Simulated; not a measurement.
# Nudged elastic band run: C$_{2}$H$_{2}$ClIOSi

Input:

```yaml
crystal:
  periodic: [false, false, false]
  atoms:
    - { symbol: Cl, position_ang: [-2.302685, -1.207647, -0.286106] }
    - { symbol: C, position_ang: [-0.792696, -0.424354, -0.101617] }
    - { symbol: C, position_ang: [-0.132466, 0.453637, -0.922546] }
    - { symbol: I, position_ang: [-0.691275, 1.234225, -2.793027] }
    - { symbol: O, position_ang: [1.075992, 0.841269, -0.374031] }
    - { symbol: Si, position_ang: [0.689053, -0.210447, 1.007296] }
    - { symbol: H, position_ang: [1.683174, -1.321447, 1.140667] }
    - { symbol: H, position_ang: [0.563002, 0.577664, 2.273564] }
basis:
  gaussian: { orbitals: def2-SVP }
hamiltonian:
  xc: revpbe
  dispersion: d4
neb:
  order_check: false
  images: 7
  f_tol: 0.05
  max_iterations: 51
  final_atoms:
    - { symbol: Cl, position_ang: [-2.05333137, -1.53434249, -0.60960626] }
    - { symbol: C, position_ang: [-0.71810986, -0.65136701, 0.00052624] }
    - { symbol: C, position_ang: [-0.16088701, 0.44553656, -0.55395189] }
    - { symbol: I, position_ang: [-0.66606222, 1.6123468, -2.23630466] }
    - { symbol: O, position_ang: [0.99810772, 0.81266746, 0.18717072] }
    - { symbol: Si, position_ang: [0.37725975, -0.75039753, 1.62072202] }
    - { symbol: H, position_ang: [1.41163449, -1.72455446, 1.01315254] }
    - { symbol: H, position_ang: [0.90348749, 1.73301069, 0.5224913] }
  initial_path:
    images:
      - { positions_ang: [[-2.302685, -1.207647, -0.286106], [-0.792696, -0.424354, -0.101617], [-0.132466, 0.453637, -0.922546], [-0.691275, 1.234225, -2.793027], [1.075992, 0.841269, -0.374031], [0.689053, -0.210447, 1.007296], [1.683174, -1.321447, 1.140667], [0.563002, 0.577664, 2.273564]] }
      - { positions_ang: [[-2.27366208, -1.26998865, -0.29640872], [-0.79143449, -0.43579408, -0.09314447], [-0.13968798, 0.47015431, -0.88129226], [-0.66292045, 1.28967384, -2.75312373], [1.03103031, 0.82507295, -0.27830909], [0.64231885, -0.23904273, 1.05379142], [1.64294334, -1.3512614, 1.16893805], [0.64351149, 0.65408576, 2.0237488]] }
      - { positions_ang: [[-2.24463916, -1.3323303, -0.30671144], [-0.79017297, -0.44723416, -0.08467194], [-0.14690996, 0.48667162, -0.84003853], [-0.63456589, 1.34512269, -2.71322046], [0.98606862, 0.80887689, -0.18258718], [0.5955847, -0.26763846, 1.10028683], [1.60271267, -1.38107581, 1.1972091], [0.72402098, 0.73050752, 1.77393361]] }
      - { positions_ang: [[-2.21561623, -1.39467195, -0.31701416], [-0.78891146, -0.45867424, -0.07619941], [-0.15413194, 0.50318893, -0.79878479], [-0.60621134, 1.40057153, -2.67331718], [0.94110694, 0.79268084, -0.08686527], [0.54885055, -0.29623419, 1.14678225], [1.56248201, -1.41089021, 1.22548015], [0.80453047, 0.80692928, 1.52411841]] }
      - { positions_ang: [[-2.18659331, -1.4570136, -0.32731688], [-0.78764994, -0.47011432, -0.06772688], [-0.16135392, 0.51970624, -0.75753105], [-0.57785678, 1.45602038, -2.63341391], [0.89614525, 0.77648478, 0.00885664], [0.5021164, -0.32482992, 1.19327767], [1.52225134, -1.44070461, 1.2537512], [0.88503997, 0.88335104, 1.27430322]] }
      - { positions_ang: [[-2.15327783, -1.47634582, -0.39788922], [-0.77026492, -0.51542749, -0.0506636], [-0.16123719, 0.50116382, -0.70663626], [-0.59990814, 1.49510198, -2.5341366], [0.92163587, 0.78553045, 0.05343516], [0.47090224, -0.43122182, 1.30013876], [1.49459713, -1.51166708, 1.19360153], [0.88965185, 1.09576595, 1.08635024]] }
      - { positions_ang: [[-2.11996234, -1.49567804, -0.46846157], [-0.7528799, -0.56074067, -0.03360032], [-0.16112047, 0.4826214, -0.65574147], [-0.6219595, 1.53418359, -2.43485929], [0.94712648, 0.79457612, 0.09801368], [0.43968808, -0.53761372, 1.40699984], [1.46694292, -1.58262954, 1.13345187], [0.89426373, 1.30818087, 0.89839726]] }
      - { positions_ang: [[-2.08664685, -1.51501027, -0.53903392], [-0.73549488, -0.60605384, -0.01653704], [-0.16100374, 0.46407898, -0.60484668], [-0.64401086, 1.57326519, -2.33558198], [0.9726171, 0.80362179, 0.1425922], [0.40847391, -0.64400563, 1.51386093], [1.4392887, -1.653592, 1.0733022], [0.89887561, 1.52059578, 0.71044428]] }
      - { positions_ang: [[-2.05333137, -1.53434249, -0.60960626], [-0.71810986, -0.65136701, 0.00052624], [-0.16088701, 0.44553656, -0.55395189], [-0.66606222, 1.6123468, -2.23630466], [0.99810772, 0.81266746, 0.18717072], [0.37725975, -0.75039753, 1.62072202], [1.41163449, -1.72455446, 1.01315254], [0.90348749, 1.73301069, 0.5224913]] }
```

Run as:

```bash
$ dft run input.yaml --threads 2 --pin off --max-ram 3072MiB --backend cpu --events-out ev --progress --plain --runs-dir out
```

Output, in part (warnings, iteration lines, the closing report on the highest movable image, with atoms numbered from 0):

```
NEB end point (image 0): max|allowed force component| = 5.835e-3 eV/Å (the criterion of neb.relax_end_points is 1.000e-2)
NEB end point (image 8): max|allowed force component| = 1.454e-2 eV/Å (the criterion of neb.relax_end_points is 1.000e-2)
NEB iter   1: max|band force component| = 1.062e1 eV/Å  barrier→ = 4.4159 eV  barrier← = 2.8680 eV  Δτ_max = 0.1793 Å  (268 SCF iters)
NEB iter   2: max|band force component| = 4.711e0 eV/Å  barrier→ = 2.7218 eV  barrier← = 1.1739 eV  Δτ_max = 0.1966 Å  (251 SCF iters)
NEB iter   3: max|band force component| = 1.762e0 eV/Å  barrier→ = 2.4396 eV  barrier← = 0.8917 eV  Δτ_max = 0.1925 Å  (242 SCF iters)
NEB iter   4: max|band force component| = 1.366e0 eV/Å  barrier→ = 2.4072 eV  barrier← = 0.8593 eV  Δτ_max = 0.0802 Å  (249 SCF iters)
NEB iter   5: max|band force component| = 8.571e-1 eV/Å  barrier→ = 2.3310 eV  barrier← = 0.7831 eV  Δτ_max = 0.0788 Å  (223 SCF iters)
NEB iter   6: max|band force component| = 5.145e-1 eV/Å  barrier→ = 2.2723 eV  barrier← = 0.7244 eV  CI = image 5  Δτ_max = 0.0749 Å  (231 SCF iters)
NEB iter   7: max|band force component| = 2.628e-1 eV/Å  barrier→ = 2.3043 eV  barrier← = 0.7564 eV  CI = image 5  Δτ_max = 0.0246 Å  (230 SCF iters)
NEB iter   8: max|band force component| = 1.167e-1 eV/Å  barrier→ = 2.3039 eV  barrier← = 0.7560 eV  CI = image 5  Δτ_max = 0.0092 Å  (217 SCF iters)
NEB iter   9: max|band force component| = 4.283e-2 eV/Å  barrier→ = 2.3029 eV  barrier← = 0.7550 eV  CI = image 5  Δτ_max = 0.0000 Å  (443 SCF iters)
Total energy: -32638.71140068 eV, -1199.4505206617 hartree
Atom 0 at    -2.168155    -1.376382    -0.481745 Å, force     0.017132     0.007265     0.012880 eV/Å
Atom 1 at    -0.662820    -0.632900    -0.117974 Å, force    -0.040674     0.001080    -0.032631 eV/Å
Atom 2 at    -0.072199     0.413925    -0.780523 Å, force     0.021519    -0.008414     0.014156 eV/Å
Atom 3 at    -0.815189     1.587423    -2.372646 Å, force    -0.006979     0.002718    -0.020401 eV/Å
Atom 4 at     1.086842     0.811568    -0.150465 Å, force    -0.003730     0.042842    -0.008073 eV/Å
Atom 5 at     0.460585    -0.451496     1.386670 Å, force     0.000751    -0.039917     0.049198 eV/Å
Atom 6 at     1.451762    -1.600929     1.422729 Å, force     0.002538    -0.002755     0.000630 eV/Å
Atom 7 at     0.811274     1.191691     1.038154 Å, force     0.009444    -0.002819    -0.015760 eV/Å
Dipole moment:     0.044598    -0.050101     0.279868 e Å
```

It converged. A vibrational analysis at the climbing image gives one clearly imaginary mode, 1315i cm⁻¹: a first-order saddle point. The orbitals stay closed-shell, which can raise the energy where a bond breaks towards radicals; this wasn't checked here.

Final band (atoms are numbered from 1 in the order of the input):

| image | path coordinate (Å) | energy (kcal/mol) | Si6–H8 (Å) | O5–H8 (Å) |
| --- | --- | --- | --- | --- |
| 0 | 0.00 | 0.0 | 1.50 | 2.71 |
| 1 | 0.42 | 0.7 | 1.50 | 2.64 |
| 2 | 0.83 | 4.1 | 1.49 | 2.47 |
| 3 | 1.25 | 14.9 | 1.49 | 2.14 |
| 4 | 1.67 | 36.7 | 1.54 | 1.72 |
| 5 | 2.09 | 53.1 | 1.72 | 1.28 |
| 6 | 2.46 | 43.9 | 2.07 | 1.02 |
| 7 | 2.83 | 37.8 | 2.44 | 0.99 |
| 8 | 3.21 | 35.7 | 2.77 | 0.98 |

Time of the run: 4.9 min on 2 threads of Arm Neoverse N1, with other jobs on the host, peak memory 0.17 GiB.
